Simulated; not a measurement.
Es2+, 97 electrons, occupied as [Hg] 5f11 6p5 7s1 (not the ground configuration). Method: Dirac Kohn-Sham, BLYP, spin-unpolarised, spherical densities, point nucleus; open shells fill j = l - 1/2 first; computed with a radial shooting solver on a logarithmic mesh with Libxc functionals.

Spin-orbit splittings of the eigenvalues, e(l+1/2) - e(l-1/2), with zeta = 2 splitting/(2l+1) and mean radii in bohr:

shell,occ.,splitting (eV),zeta (eV),<r> j=l-1/2,<r> j=l+1/2
2p,6,5559,3706,0.04023,0.05148
3p,6,1306,870.4,0.1228,0.1430
3d,10,252.3,100.9,0.1227,0.1285
4p,6,352.8,235.2,0.2808,0.3193
4d,10,62.85,25.14,0.3133,0.3244
4f,14,17.34,4.955,0.3076,0.3129
5p,6,90.57,60.38,0.5963,0.6777
5d,10,13.38,5.353,0.7432,0.7712
5f,11,1.819,0.5198,1.111,1.149
6p,5,14.24,9.492,1.416,1.676

The calculation behind this took 0.27 s of wall time on one thread (processor not recorded).
